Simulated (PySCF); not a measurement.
# CH7HfNO3

The system: CH7HfNO3, a small molecule; neutral, singlet. The structure, one conformer, was relaxed in the gas phase by PBE0-D3(BJ)/def2-SVP. No frequency run checks that it is a minimum.

SMILES: C[NH][Hf]([OH])([OH])[OH]

Coordinates in Å:
```
O1     -1.161    1.344    1.393
Hf2     0.405    0.887    0.353
O3      1.746    0.178    1.559
O4      1.096    2.339   -0.727
N5     -0.130   -0.557   -0.990
C6     -0.835   -1.790   -0.735
H7     -1.901    1.577    1.947
H8      2.361   -0.292    2.116
H9      1.455    3.180   -1.000
H10     0.098   -0.452   -1.977
H11    -1.088   -1.874    0.336
H12    -0.241   -2.692   -0.984
H13    -1.793   -1.865   -1.285
```

Shieldings: GIAO PBE0/pcSseg-1, def2-SVP on Hf; none for Hf. Shifts are against computed references at the same level: C TMS (σ 184.4 ppm), H TMS (σ 31.27 ppm). Core levels by delta-SCF with SCAN, pcX-2 on the ionised atom and pcseg-1 elsewhere (x2c-SVPall past Kr), spin-free X2C; from the vacuum level, for chosen atoms.

Question: Give the NMR and core-level values of the distinct atoms.

Answer: 
```json
{"atoms": "O1", "bonded to": "1 Hf + 1 H", "σ (ppm)": "189.8", "δ (ppm)": "-", "core level (eV)": "1s 537.28"}
{"atoms": "O3", "bonded to": "1 Hf + 1 H", "σ (ppm)": "192.1", "δ (ppm)": "-", "core level (eV)": "1s 537.19"}
{"atoms": "O4", "bonded to": "1 Hf + 1 H", "σ (ppm)": "175.9", "δ (ppm)": "-", "core level (eV)": "1s 537.46"}
{"atoms": "N5", "bonded to": "1 C + 1 Hf + 1 H", "σ (ppm)": "147.0", "δ (ppm)": "-", "core level (eV)": "1s 403.45"}
{"atoms": "C6", "bonded to": "1 N + 3 H", "σ (ppm)": "149.4", "δ (ppm)": "35.0", "core level (eV)": "1s 291.20"}
{"atoms": "H7", "bonded to": "1 O", "σ (ppm)": "29.19", "δ (ppm)": "2.07", "core level (eV)": "-"}
{"atoms": "H8", "bonded to": "1 O", "σ (ppm)": "29.18", "δ (ppm)": "2.09", "core level (eV)": "-"}
{"atoms": "H9", "bonded to": "1 O", "σ (ppm)": "28.81", "δ (ppm)": "2.45", "core level (eV)": "-"}
{"atoms": "H10", "bonded to": "1 N", "σ (ppm)": "28.32", "δ (ppm)": "2.95", "core level (eV)": "-"}
{"atoms": "H11 H12 H13", "bonded to": "1 C", "σ (ppm)": "28.38", "δ (ppm)": "2.88", "core level (eV)": "-"}
```

Values are those of this one static structure, with the three H of a rotating XH3 group averaged; atoms that internal rotation interchanges would show their mean in an NMR spectrum.

Question: By CAM-B3LYP/def2-SVPD (TDDFT singlets, Tamm-Dancoff triplets, ionisation by delta-SCF), where does absorption start, and what does vertical ionisation take?

Answer: The lowest singlet lies at 5.33 eV (f 0.005), the strongest of the first 6 at 6.66 eV (f 0.007), the lowest triplet at 5.18 eV; vertical ionisation takes 8.44 eV.

Shieldings and excitations lack spin-orbit coupling, which matters at and next to atoms heavier than Zn. Atoms past Kr carry effective core potentials, except in core-level runs.

The 3 runs behind this took 2.1 min in all, one thread each of Arm Neoverse V1 on a shared host, launched as `OMP_NUM_THREADS=1 python cluster_run.py task.json out`.
